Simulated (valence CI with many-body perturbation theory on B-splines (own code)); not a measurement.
**Valence orbitals of No LIII**

Computed by relativistic CI+MBPT: four valence electrons over a frozen Dirac-Fock core [Kr] 4d10, a basis of 7 s, 7 p, 7 d, 7 f, 4 g, 2 h functions for each j, with the one-electron correlation potential Σ1 (screened to all orders), the two-electron term Σ2, the three-electron term Σ3, Breit, model QED; selected single and double excitations, second order for the rest, scaled by the run's own slope (own B-spline code, finite nucleus).

The last digits are not significant, and no measured levels were compared; by estimate large intervals hold to a few tenths of a per cent, small ones and those within an open d or f shell to about a per cent. The list stops below the first excitations out of the core.

These are the spectroscopic orbitals of the CI (the correlating ones are not listed), shaped by the core and the other valence electrons. h is the expectation value of the core's Dirac-Fock operator, without the valence repulsion; Σ1 is computed up to l = 3 at one energy for each symmetry, that of its lowest orbital but kept below the first core excitation, so for empty shells it is not the orbital's own correlation shift; Breit and QED include the response of the core.

```csv
Orbital,h (hartree),Σ1 (cm⁻¹),Breit (cm⁻¹),QED (cm⁻¹),⟨r⟩ (bohr)
5s1/2,-94.231,-22250,19527,14515,0.4612
6s1/2,-60.437,-7764,9617,7298,0.7203
7s1/2,-42.152,-3908,5493,4271,1.033
5p1/2,-90.749,-21824,29368,2317,0.4647
6p1/2,-58.599,-8007,15210,1225,0.7260
7p1/2,-41.053,-4064,8633,721,1.044
5p3/2,-83.281,-15555,13610,2704,0.5094
6p3/2,-54.717,-6484,7338,1477,0.7793
7p3/2,-38.764,-3448,5039,885,1.108
5d3/2,-78.065,-16733,11486,-603,0.5103
6d3/2,-51.892,-7096,6392,-317,0.7889
7d3/2,-37.064,-3813,3865,-186,1.126
5d5/2,-76.622,-15497,7609,-13.6,0.5212
6d5/2,-51.119,-6641,4185,6.6,0.8018
7d5/2,-36.599,-3580,2584,8.7,1.141
4f5/2,-117.48,-33501,9891,-2240,0.2569
5f5/2,-70.674,-17010,4520,-747,0.5072
4f7/2,-116.43,-31969,3410,-1476,0.2607
5f7/2,-70.242,-16346,1887,-459,0.5112
5g7/2,-65.055,,148,-318,0.4788
5g9/2,-64.92,,-839,-204,0.4807
```

Among the shells of the start configuration 4f4, Σ1 is largest in size for 4f5/2, where it is 0.13 % of h.

Lowest root of each symmetry, sizes in configuration state functions:

```csv
J,Parity,Roots,Reference,Variational,Second order,Change by selected CI (cm⁻¹),Change by second order (cm⁻¹)
0,even,7,30,7552,16739,-10486,-1
1,even,8,72,17661,46793,-6793,-1
2,even,18,116,26795,40037,-8097,-1
3,even,14,126,27095,82599,-7101,-5
4,even,20,137,27903,95329,-6564,-5
5,even,15,120,27023,51992,-5602,-3
6,even,14,100,26394,71709,-5972,-2
7,even,8,70,21412,17994,-5842,-1
8,even,8,49,16508,23801,-5867,-1
9,even,3,26,10494,49856,-5642,-2
10,even,2,14,5588,661,-5927,-1
0,odd,2,22,5917,12601,-8590,-3
1,odd,5,61,16975,65477,-8287,-4
2,odd,7,87,23599,71102,-8621,-4
3,odd,7,99,28686,132398,-9421,-7
4,odd,8,98,29930,137414,-6820,-5
5,odd,7,86,27917,128124,-7533,-4
6,odd,5,66,23358,109079,-6992,-6
7,odd,4,44,19013,83950,-7310,-6
8,odd,3,25,14046,46338,-7417,-5
9,odd,1,12,7367,17303,-7528,-6
```

Cost: the run behind this took 2.2 min of wall time on one thread of Intel Xeon at 2.3 GHz. The host was shared with other jobs.
